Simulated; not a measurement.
A structure relaxed at PBE0-D4/def2-TZVP, charge 0, multiplicity 1:

Cartesian coordinates in Å:
```
C 2.896 2.617 0.691
C 2.196 1.327 1.050
O 1.076 1.118 0.241
Zr -0.463 0.729 -0.813
F -1.784 2.093 -0.525
F 0.038 0.691 -2.667
O -1.196 -0.962 -0.330
C -1.669 -2.213 0.078
C -2.843 -2.655 -0.765
H 3.770 2.766 1.330
H 2.225 3.469 0.821
H 3.230 2.597 -0.349
H 1.877 1.347 2.099
H 2.881 0.478 0.934
H -0.852 -2.941 0.005
H -1.960 -2.154 1.134
H -2.555 -2.730 -1.816
H -3.200 -3.634 -0.435
H -3.666 -1.942 -0.683
```

(1) Give its formula and SMILES.

(2) Point group (tolerance 0.08 Å, 0.16 Å for H)?

(3) Summarise the bond lengths by kind.

Results:

(1) C4H10F2O2Zr, `CC[O][Zr]([F])([F])[O]CC`.

(2) Cs.

(3) 2 × C–C 1.512 Å; 10 × C–H 1.092 to 1.096 Å; 2 × C–O 1.398 Å; 2 × O–Zr 1.905 Å; 2 × F–Zr 1.921 Å.

Computed with an electronic-structure code.

Wall-clock time of a run on this molecule (19 atoms): PBE0-D4/def2-TZVP relaxation, 54 s. It ran on one NVIDIA H100 GPU, with 4 threads of AMD EPYC 7R13. The host and GPU were shared, so the time is rough. The program was a development build.
